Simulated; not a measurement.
Al(H)2(Me)(AsH3) (CH8AlAs), SMILES [AsH3].[CH3][AlH2] (of its parts, which are bonded in the computed structure), neutral, multiplicity 1.

Geometry: PBE0-D3(BJ)/def2-SVP.

Two levels are set side by side: PBE/def2-SVPD and PBE0/def2-SVPD. Energy differences of separate SCF runs at the same geometry; the states with an electron removed or added have multiplicity 2 and 2. Differences are taken from unrounded values.

```
quantity                           PBE0
---------------------------------  ----
vertical ionisation energy (eV)    9.52
vertical singlet–triplet gap (eV)  6.00
```

Problem. What does PBE give, and how far is it from PBE0? (An estimate is asked for; the answer gives what the named calculation found.)

Solution. 
```tsv
quantity	PBE	PBE minus PBE0
vertical ionisation energy (eV)	9.26	-0.27
vertical singlet–triplet gap (eV)	5.51	-0.49
```
